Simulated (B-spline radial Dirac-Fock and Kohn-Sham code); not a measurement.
These are calculated numbers from an atomic code on a B-spline grid; the model is multi-electron Dirac-Fock with separately optimised hole states, Breit and Lamb-shift corrections added in first order. Electron correlation is not included.

Q: Identify the element and charge state from the binding energies below (tabulated ground configuration; the least bound level is included).

| level | binding energy (eV) |
| --- | --- |
| K | 165169.3 |
| L1 | 39084.6 |
| L2 | 38159.3 |
| L3 | 30945.2 |
| M1 | 15325.8 |
| M2 | 14949.7 |
| M3 | 13006.1 |

A: Rf⁸⁶⁺: Z = 104 with 18 electrons, [Ne] 3s2 3p6. The hydrogen-like estimate √(E/Ry) = 110.2 for the K level lies 6.2 above Z (screening lowers it, relativity raises it); the outermost level, at 13006.1 eV, fixes the charge.

Q: Identify the element and charge state from the binding energies below (tabulated ground configuration; the least bound level is included).

```csv
level,binding energy (eV)
K,99586.9
L1,21246.9
L3,17970.0
M1,7780.4
M2,7485.3
M3,6853.1
"M4,5",6340.3
```

A: At⁵⁹⁺: Z = 85 with 26 electrons, [Ar] 3d8. The hydrogen-like estimate √(E/Ry) = 85.6 for the K level lies 0.6 above Z (screening lowers it, relativity raises it); the outermost level, at 6340.3 eV, fixes the charge.

Q: Identify the element and charge state from the binding energies below (tabulated ground configuration; the least bound level is included).

```tsv
level	binding energy (eV)
3p1/2	6849.3
4s	2306.2
4p1/2	2115.4
4p3/2	1780.0
5s	882.0
5p1/2	799.9
5d	573.1
```

A: Cf²¹⁺: Z = 98 with 77 electrons, [Xe] 4f14 5d9.

Q: Identify the element and charge state from the binding energies below (tabulated ground configuration; the least bound level is included).

```tsv
level	binding energy (eV)
1s	9928.8
2s	1946.7
2p	1808.8
```

A: Cu²⁰⁺: Z = 29 with 9 electrons, [He] 2s2 2p5. The hydrogen-like estimate √(E/Ry) = 27.0 for the K level lies 2.0 below Z; the outermost level, at 1808.8 eV, fixes the charge.

Q: Identify the element and charge state from the binding energies below (tabulated ground configuration; the least bound level is included).

```
level  binding energy (eV)
   2s              32632.0
3p1/2               8735.3
3d3/2               6227.8
4p1/2               2865.4
4f7/2               1453.3
   5s               1262.7
5d5/2                837.4
```

A: Db²⁷⁺: Z = 105 with 78 electrons, [Xe] 4f14 5d10.
